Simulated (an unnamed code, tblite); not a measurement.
Removing and adding an electron: cis-NiMe2(NCMe)2 (C6H12N2Ni). Total charge 0; singlet. Geometry: r2SCAN-D4/def2-SVP. The unnamed code, gas phase; energy differences of separate SCF runs; the oxidised species was run as a doublet alone; the reduced species was run as a doublet alone.

| atom | x (Å) | y (Å) | z (Å) |
| --- | --- | --- | --- |
| Ni1 | 0.4553 | -0.7580 | -0.0313 |
| C2 | 2.2833 | -1.3128 | -0.2926 |
| H3 | 2.4061 | -1.6370 | -1.3437 |
| H4 | 2.5799 | -2.1577 | 0.3505 |
| H5 | 2.9785 | -0.4728 | -0.1098 |
| C6 | 0.0628 | -2.6379 | 0.1455 |
| H7 | 0.7244 | -3.2989 | -0.4365 |
| H8 | -0.9834 | -2.8406 | -0.1486 |
| H9 | 0.1744 | -2.9079 | 1.2134 |
| N10 | -1.3115 | -0.3462 | 0.3143 |
| C11 | -2.4265 | -0.1368 | 0.5834 |
| C12 | -3.8131 | 0.0912 | 0.9358 |
| H13 | -4.0353 | 1.1691 | 0.9662 |
| H14 | -4.0322 | -0.3381 | 1.9264 |
| H15 | -4.4809 | -0.3818 | 0.1984 |
| N16 | 0.9272 | 1.0070 | -0.2925 |
| C17 | 1.2656 | 2.1011 | -0.5118 |
| C18 | 1.7151 | 3.4463 | -0.8071 |
| H19 | 0.8836 | 4.1628 | -0.7212 |
| H20 | 2.1170 | 3.4999 | -1.8315 |
| H21 | 2.5100 | 3.7491 | -0.1073 |

The xTB rows come from tblite. HOMO above LUMO, or a gap near zero within one spin, warns that the state may not be the lowest or that an electron is smeared out.

| level | −HOMO (eV) | vertical IE (eV) | −LUMO (eV) | vertical EA (eV) | HOMO–LUMO gap (eV) | IE − EA (eV) | remarks |
| --- | --- | --- | --- | --- | --- | --- | --- |
| GFN1-xTB | 9.35 | 12.46 | 7.05 | 4.44 | 2.30 | 8.03 | – |
| GFN2-xTB | 8.35 | 11.15 | 6.28 | 3.65 | 2.07 | 7.51 | – |
| PBE-D4/def2-TZVP | 3.69 | 6.63 | 0.94 | -1.14 | 2.74 | 7.77 | HOMO above zero (-1 doublet), gap within one spin near zero (-1 doublet), restricted SCF unstable in HF (singlet) |
| r2SCAN-D4/def2-TZVP | 3.70 | 6.25 | 0.75 | -1.29 | 2.94 | 7.54 | HOMO above zero (-1 doublet), restricted SCF unstable in HF (singlet) |
| PBE0-D4/def2-TZVP | 5.08 | 5.95 | 0.07 | -1.35 | 5.01 | 7.30 | HOMO above zero (-1 doublet), restricted SCF unstable in HF (singlet) |

   A HOMO above zero means that the electron is unbound at that level or that self-interaction error raises the level; the energy of removing that electron tells which. Raw xTB energy differences between charge states are shifted by several eV; the methods need an empirical correction for them. Sets without diffuse functions give affinities that are too small. A negative affinity means that the extra electron isn't bound; its size then hangs on the basis.

Wall times with 21 atoms in the input: PBE-D4/def2-TZVP single point in the unnamed code (3 runs), 5.5 to 14 s each on 4 threads; r2SCAN-D4/def2-TZVP single point in the unnamed code (3 runs), 9 to 56 s each on 4 threads; PBE0-D4/def2-TZVP single point in the unnamed code (3 runs), 15 to 72 s each on 4 threads. They ran on AMD EPYC 7R13. Each time covers all that its run computed. The hosts were shared with other jobs. The unnamed code was a development build.
